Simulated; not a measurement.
Basis sets compared for trans-Cu(OH)2(SMe2)2 (C₄H₁₄CuO₂S₂). Total charge 0; doublet. Geometry PBE-D4/def2-SVP. The program on 2 threads of AMD EPYC 7R13 on a shared host and a share (18 GiB) of an NVIDIA H100 80GB HBM3; times are rough, and most runs start from earlier orbitals.

Cartesian coordinates in Å:
```
Cu 0.022 -0.104 0.020
O -0.153 0.133 1.864
H 0.681 0.437 2.265
S 2.418 0.606 -0.033
C 2.214 1.670 -1.497
C 2.974 -0.924 -0.850
H 1.465 1.161 -2.144
H 3.190 1.819 -1.998
H 1.830 2.644 -1.138
H 2.174 -1.212 -1.566
H 3.951 -0.757 -1.345
H 3.087 -1.689 -0.059
O 0.228 -0.486 -1.797
H -0.625 -0.699 -2.216
S -2.457 -0.427 -0.001
C -2.798 1.075 0.971
C -2.426 -1.654 1.344
H -1.960 1.167 1.698
H -3.789 0.995 1.459
H -2.802 1.925 0.263
H -1.632 -1.331 2.053
H -3.424 -1.721 1.820
H -2.168 -2.628 0.886
```

Binding counts from free atoms (Cu doublet, O triplet, H doublet, S triplet, C triplet) in the same basis, without a counterpoise term.

```json
{"level": "PBE-D4/def2-SVP", "functions": "221", "energy (Eh)": "-2746.5492", "HOMO (eV)": "-3.90", "LUMO (eV)": "-3.17", "binding per atom (eV)": "3.74", "wall time": "11 s"}
{"level": "PBE0-D4/def2-SVP", "functions": "221", "energy (Eh)": "-2746.6435", "HOMO (eV)": "-5.70", "LUMO (eV)": "-2.15", "binding per atom (eV)": "3.65", "wall time": "7 s"}
```

(1) Estimate the rows for PBE-D4/def2-TZVP, PBE0-D4/def2-TZVP (with forces).

Answers

(1) 
```json
{"level": "PBE-D4/def2-TZVP", "functions": "389", "energy (Eh)": "-2747.4449", "HOMO (eV)": "-4.13", "LUMO (eV)": "-3.40", "binding per atom (eV)": "3.70", "wall time": "6 s"}
{"level": "PBE0-D4/def2-TZVP (with forces)", "functions": "389", "energy (Eh)": "-2747.5205", "HOMO (eV)": "-5.85", "LUMO (eV)": "-2.25", "binding per atom (eV)": "3.62", "wall time": "9 s"}
```
